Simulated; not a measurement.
Species: Sg IV. Configuration: [Xe] 4f14 5d10 5f14 6s1 6p6 6d4 (not the ground configuration). Calculated with a radial shooting solver on a logarithmic mesh with Libxc functionals: scalar-relativistic Kohn-Sham, AM05, spin-polarised, spherical densities, finite nucleus; open shells are filled with parallel spins first (spin-orbit coupling, left out, can overturn this in heavy ions); Fermi nuclear charge, rms radius 5.97 fm (estimated from 0.836 A^(1/3) + 0.57 fm). Some entries of the table are withheld. Estimate them.

| orbital | occ. | eigenvalue (eV) | r(max) (bohr) |
|---|---|---|---|
| 1s up | 1 | -165623.3 | 0.006081 |
| 1s down | 1 | -165623.2 | 0.006081 |
| 2s up | 1 | -32857.41 | 0.03816 |
| 2s down | 1 | -32857.22 | 0.03816 |
| 2p up | 3 | -25628.96 | 0.03433 |
| 2p down | 3 | -25628.79 | 0.03433 |
| 3s up | 1 | -8685.485 | 0.1095 |
| 3s down | 1 | -8685.372 | 0.1095 |
| 3p up | 3 | -6739.145 | 0.1162 |
| 3p down | 3 | -6739.033 | 0.1162 |
| 3d up | 5 | -5412.559 | 0.09577 |
| 3d down | 5 | -5412.417 | 0.09577 |
| 4s up | 1 | -2418.911 | 0.2425 |
| 4s down | 1 | -2418.726 | 0.2425 |
| 4p up | 3 | -1787.282 | 0.2668 |
| 4p down | 3 | -1787.087 | 0.2668 |
| 4d up | 5 | -1282.028 | 0.2693 |
| 4d down | 5 | -1281.810 | 0.2693 |
| 4f up | 7 | -791.0443 | 0.2281 |
| 4f down | 7 | -790.8384 | 0.2281 |
| 5s up | 1 | -611.7993 | 0.4873 |
| 5s down | 1 | -611.4168 | 0.4873 |
| 5p up | 3 | -404.7453 | 0.5515 |
| 5p down | 3 | -404.3515 | 0.5515 |
| 5d up | 5 | -226.0626 | 0.6104 |
| 5d down | 5 | -225.5432 | 0.6103 |
| 6s up | 1 | -123.1668 | 0.9958 |
| 6s down | 0 | -121.3090 | 0.9928 |
| 6p up | 3 | -72.0095 | (1) |
| 6p down | 3 | -69.3425 | (2) |
| 5f up | 7 | (3) | (4) |
| 5f down | 7 | (5) | (6) |
| 6d up | 4 | -31.9302 | 1.625 |
| 6d down | 0 | -28.7459 | 1.611 |

Answer. 
(1) 6p up r(max) (bohr): 1.210
(2) 6p down r(max) (bohr): 1.203
(3) 5f up eigenvalue (eV): -62.4489
(4) 5f up r(max) (bohr): 0.7031
(5) 5f down eigenvalue (eV): -61.3809
(6) 5f down r(max) (bohr): 0.7014

The run behind this took 0.41 s on one thread (processor not recorded).
